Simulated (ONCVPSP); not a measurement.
revPBE ONCV dataset for neon, non-relativistic all-electron reference.

ONCVPSP 4.0.1 input, shortened (lines: element, Z, core and valence counts, functional; n l f; lmax; l rc ep ncon nbas qcut; lloc lpopt rc5 dvloc0; l nproj debl; icmod fcfact rcfact), revPBE, non-relativistic:

```
  Ne 10.00    1    2  -102130      upf
    1    0    2.00
    2    0    2.00
    2    1    6.00
    2
    0    0.65    0.00    5    7    9.80
    1    0.85    0.00    4    8   20.50
    2    0.80    0.14    4    8   12.60
    4    5    0.45    0.00
    0    2    1.10
    1    1    1.70
    2    2    0.90
    1    0.70    0.00
```

All-electron outer shells of the reference configuration (revPBE, non-relativistic, ld1.x):

```tsv
shell	level (eV)	outermost node (bohr)	outermost maximum (bohr)
1s	-829.96	–	0.10
2s	-36.31	0.22	0.69
2p	-13.27	–	0.62
```

Task: Does this generation succeed?

Result: No. ONCVPSP 4.0.1 stopped with "test_data: must have ncon+3 <= nbas <= ncon+5, l= 0": the input breaks a rule of the program on the basis size: nbas must lie between ncon + 3 and ncon + 5.

Cost: the ONCVPSP run behind this lasted 0.02 s of wall time on one thread (processor not recorded). Command: `oncvpspnr.x < Ne.dat > Ne.out`.
